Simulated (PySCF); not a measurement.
Work out the structure from these simulated measurements.

Elements present: C, F, H, N and Si. Monoisotopic mass: 127.0254 u.

- 1H NMR: chemical shifts (computed TMS as zero) by class: 5.21 (1 H), 4.65 (1 H), 4.33 (1 H), 1.72 (3 H) ppm [GIAO PBE0/pcSseg-1]
- Triplet: lowest triplet excitation (Tamm–Dancoff): 3.99 eV [TDA B3LYP/def2-SVPD]
- Rotational structure: rotational constants A, B, C: 4.343, 0.624, 0.572 GHz [GFN2-xTB]
- UV, strongest line: among the 8 lowest singlet transitions: S8 at 7.26 eV (171 nm, f = 0.108) [TDDFT B3LYP/def2-SVPD]
- NMR, other nuclei: isotropic shieldings of nuclei other than C and H, by class: -42 (1 N), 411 (1 F), 415 (1 Si) ppm [GIAO PBE0/pcSseg-1]
- 13C NMR: chemical shifts (computed TMS as zero) by class: 111.1 (1 C), 90.3 (1 C), 90.1 (1 C), 88.7 (1 C), 21.9 (1 C) ppm [GIAO PBE0/pcSseg-1]

The electronic properties come from PySCF, for the isolated species, density fitting. Levels stand in brackets. The structure is a single GFN2-xTB conformer in the gas phase; no vibrational or solvent corrections. NMR values are class means; diastereotopic atoms form classes of their own.

Q: Which formula fits the mass and the elements?

A: C5H6FNSi (calculated 127.0254). No other formula that holds each of these elements comes within 0.0003 u with a fitting electron parity and a possible valence count.

Q: Give a SMILES that accounts for the data.

A: Numbering: `[CH3:1][C@@H:2]([F:3])[SiH2:4][C:5]#[C:6][C:7]#[N:8]`. Its formula, C5H6FNSi, gives 4 degrees of unsaturation: 0 rings and 4 π bonds in the structure found. 5 carbons fall into 5 classes; from least to most shielded: nitrile carbon [C7] (111.1 ppm), alkyne carbon [C6] (90.3 ppm), alkyne carbon [C5] (90.1 ppm), sp3 C–F carbon [C2] (88.7 ppm), methyl carbon [C1] (21.9 ppm). Hydrogen classes from least to most shielded: 1 H on an sp3 C–F carbon, C2 (5.21 ppm), 1 H on an SiH2 silicon, Si4 (4.65 ppm), 1 H on an SiH2 silicon, Si4 (4.33 ppm), 3 H on a methyl carbon, C1 (1.72 ppm, a mean of values up to 0.7 ppm apart in this geometry). The other shieldings belong to: -42 ppm, nitrile nitrogen [N8]; 411 ppm, alkyl fluorine [F3]; 415 ppm, SiH2 silicon [Si4]. The optimised geometry has point group C1 and is an asymmetric top. Structure: `C[C@@H](F)[SiH2]C#CC#N`. Computed isomers that give other values at the same levels: `N#CC(/C=C\F)=C/[SiH3]` (13C chemical shifts (computed TMS as zero) by class: 162.6 (1 C), 146.6 (1 C), 131.5 (1 C), 122.9 (1 C), 114.3 (1 C) ppm); `N#CC1=CC[Si@H](F)C1` (13C chemical shifts (computed TMS as zero) by class: 156.6 (1 C), 122.6 (1 C), 120.8 (1 C), 24.8 (1 C), 24.5 (1 C) ppm); `C#C[SiH2][C@](C)(F)C#N` (13C chemical shifts (computed TMS as zero) by class: 123.5 (1 C), 108.3 (1 C), 82.7 (1 C), 82.6 (1 C), 26.2 (1 C) ppm). The assignments are read from this structure; whether some other isomer fits the data as well wasn't checked. The mirror image fits equally.

Conformer computed: `[CH3:1][C@@H:2]([F:3])[SiH2:4][C:5]#[C:6][C:7]#[N:8]`: C1–C2–Si4–C5 69°.

Wall-clock times with 14 atoms in the input: PBE0/pcSseg-1 NMR shielding (4 runs), 23 to 56 s each; TDDFT B3LYP/def2-SVPD, 81 s. They ran on one thread of Arm Neoverse N1 or Arm Neoverse V2. Each time covers all that its run computed. The hosts were shared with other jobs, which can slow a run.
